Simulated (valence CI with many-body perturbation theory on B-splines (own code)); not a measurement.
**Which ion has this spectrum?**

A relativistic CI+MBPT calculation for an atom or ion with 50 electrons gives these levels (cm⁻¹):

```
J  Parity       E     g
4    even       0  0.79
2    even   54512  0.85
0    even  175046      
5    even  224899  0.94
4    even  255857  0.94
1    even  269797  0.27
6    even  274934  0.96
7    even  282223  0.98
3    even  284761  0.94
8    even  287080  0.99
2    even  288683  0.78
3    even  296167  1.07
2    even  309901  1.28
5    even  330789  1.04
```

The energies are calculated, and their last digits are not significant.

(1) Which is it?
A. Db55+
B. Sg56+
C. Lr53+
D. Bh57+

## Answers

(1) B. Sg56+, ground level (4f5/2^4) J=4.

Timing: the run behind this needed 4.4 min on one thread of Intel Xeon at 2.3 GHz. The host was shared with other jobs, which can slow a run.
